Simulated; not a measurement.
Counterpoise correction, worked out

The pair of Cl⁻ (SMILES [Cl-], atom 1) and CO2 (SMILES O=C=O, atoms 2–4), both closed shells, in one local arrangement (a lower one may exist), relaxed at PBE0-D4/def2-TZVPD:

```
atom    x (Å)    y (Å)    z (Å)
 Cl1   0.0965   0.0289  -2.1396
  O2   0.7005  -0.9014   0.7812
  C3  -0.0280  -0.0084   0.6199
  O4  -0.7691   0.8809   0.7387
```

Computed with an electronic-structure code (basis: def2-TZVPPD); correlated methods freeze the cores.

MP2 total energies in eV:

| system | geometry | basis functions | energy |
| --- | --- | --- | --- |
| pair | pair | all | -17635.61502 |
| Cl⁻ | as in the pair | all (partner as ghosts) | -12510.96756 |
| CO2 | as in the pair | all (partner as ghosts) | -5124.25594 |
| Cl⁻ | as in the pair | its own | -12510.93813 |
| CO2 | as in the pair | its own | -5124.25049 |
| Cl⁻ | free (PBE0-D4 minimum) | its own | -12510.93813 |
| CO2 | free (PBE0-D4 minimum) | its own | -5124.38271 |

Q: Work out the interaction energy with and without the counterpoise correction, the superposition error, and the binding energy from the relaxed fragments.

A: Without correction: -17635.61502 − (-12510.93813) − (-5124.25049) = -0.42640 eV.
With correction (each fragment in the whole basis): -17635.61502 − (-12510.96756) − (-5124.25594) = -0.39152 eV = -9.03 kcal/mol.
The superposition error is the difference, 0.03488 eV, 8 % of the uncorrected value: each fragment borrows its partner's functions.
Deformation from the free shapes: 0.00000 eV for Cl⁻ and 0.13222 eV for CO2.
Binding energy from relaxed fragments: -0.39152 + 0.00000 + 0.13222 = -0.25930 eV = -5.98 kcal/mol (electronic, without zero-point energy; negative means bound). For comparison, the corrected interaction energy by CCSD(T) at an estimated basis limit (MP2 extrapolated from triple and quadruple zeta, plus CCSD(T) − MP2 in triple zeta) is -0.442 eV.

T1 diagnostic: at most 0.020.

For scale, one of the runs: CCSD(T)/def2-TZVPPD, 168 basis functions, launched by `dft run in.yaml --threads 2 --pin off --events-out ev --progress --plain --max-ram 5222MiB`. Time: 10 s of wall clock on 2 CPU threads of an Intel Xeon 6975P-C; the host was shared. Peak host memory: 1.1 GiB.
